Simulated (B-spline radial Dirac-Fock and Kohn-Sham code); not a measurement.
## L1 emission of Lr

System: atomic lawrencium, configuration [Rn] 5f14 7s2 7p1.

The run's input, task.json:

```json
{"items": [{
  "Z": 103,
  "q": 0,
  "cfg": [[1, 0, 2], [2, 0, 2], [2, 1, 6], [3, 0, 2], [3, 1, 6], [3, 2, 10], [4, 0, 2], [4, 1, 6], [4, 2, 10], [4, 3, 14], [5, 0, 2], [5, 1, 6], [5, 2, 10], [5, 3, 14], [6, 0, 2], [6, 1, 6], [7, 0, 2], [7, 1, 1]],
  "A": 266,
  "rrms": 5.9465,
  "do": ["binding", "quiet", "decay"],
  "holes": ["K", "L1", "L2", "L3", "M1", "M2", "M3", "M4", "M5", "N1", "N2", "N3", "N4", "N5", "N6", "N7"]
}]}
```

Launch: `python xray_run.py task.json out`

The computed values come from an atomic code on a B-spline grid: a relativistic independent-particle model: LDA orbitals of the hole state, radiative multipoles to third order, Auger rates from the Coulomb interaction with a continuum orbital, Dirac-Fock energies.

```
 line  multipole  energy (eV)  rate (s⁻¹)  share (%)  tabulated share (%)
L1-L3         E1       7734.2    7.10e+14       10.5                 10.6
L1-M2         E1      22610.6    2.49e+15       36.8                 36.9
L1-M3         E1      24221.8    1.51e+15       22.3                 22.2
L1-M4         E2      24913.8    1.46e+14       2.16                 2.17
L1-M5         E2      25212.6    2.15e+14       3.18                 3.20
L1-N2         E1      28119.4    6.92e+14       10.2                 10.3
L1-N3         E1      28566.1    5.20e+14       7.69                 7.68
L1-N4         E2      28897.0    2.71e+13      0.401                0.411
L1-N5         E2      28974.9    4.39e+13      0.649                0.663
L1-N7         E3      29433.4    8.59e+11     0.0127                    –
L1-O2         E1      29662.8    1.88e+14       2.79                 2.78
L1-O3         E1      29779.1    1.45e+14       2.15                 2.12
L1-O4         E2      29912.5    5.70e+12     0.0843                    –
L1-O5         E2      29929.8    9.32e+12      0.138                    –
L1-P2         E1      30047.1    3.30e+13      0.488                    –
L1-P3         E1      30066.6    2.21e+13      0.327                    –
```

The listed lines hold 100.0 % of the radiative rate. The radiative width is 4.45 eV in the length form and 4.49 eV in the velocity form; the two differ because the transition energies are not eigenvalue differences of the potential that gave the orbitals. Tabulated shares: Scofield radiative rates as tabulated in xraylib 4.2.
